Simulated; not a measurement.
# Energy profile

The step: SiH₄ + CO₂ → CH₄O₂Si ([O][CH][O][SiH3]); bonds formed: Si1–O6, H2–C7; bonds broken: Si1–H2 (atoms numbered as in the saddle structure below).

Si1  (-0.567, -0.509, -0.524)
H2  (0.805, 0.429, -0.448)
H3  (-0.246, -0.662, -1.982)
H4  (-1.862, 0.200, -0.485)
H5  (-0.469, -1.871, 0.040)
O6  (-0.200, 0.218, 1.369)
C7  (0.802, 0.762, 0.903)
O8  (1.737, 1.432, 1.128)
(Å)

Electronic energies by CCSD(T) at an estimated basis limit (MP2 extrapolated from triple and quadruple zeta, plus CCSD(T) − MP2 in triple zeta), on PBE0-D4/def2-TZVP structures; CH4O2Si, closed shell; no counterpoise correction. Computed with an electronic-structure code (basis: def2-TZVPP and def2-QZVPP); correlated methods freeze the cores. Extrapolation: Hartree–Fock as exp(−7.88 √X), correlation as X^−2.97.

(1) Give the profile in kJ/mol, counted from the separated reactants. (To be estimated.)

T1 diagnostic: at most 0.020.

Results:

(1) The calculation gives:
```
                                                                                          point  kJ/mol
separated: SiH4 (Si1, H2, H3, H4, H5; singlet) + CO2 (linked as [O][C][O]; O6, C7, O8; singlet)     0.0
                                                                                start structure    -4.4
                                                                                         saddle   177.9
                                                                                  end structure   -51.9
```

For scale, one of the runs: CCSD(T)/def2-TZVPP, 191 basis functions, launched by `dft run in.yaml --threads 2 --pin off --events-out ev --progress --plain --max-ram 4352MiB`. The run took 55 s on 2 CPU threads of an Arm Neoverse V1 (shared host), with 2.1 GiB of host memory at its peak.
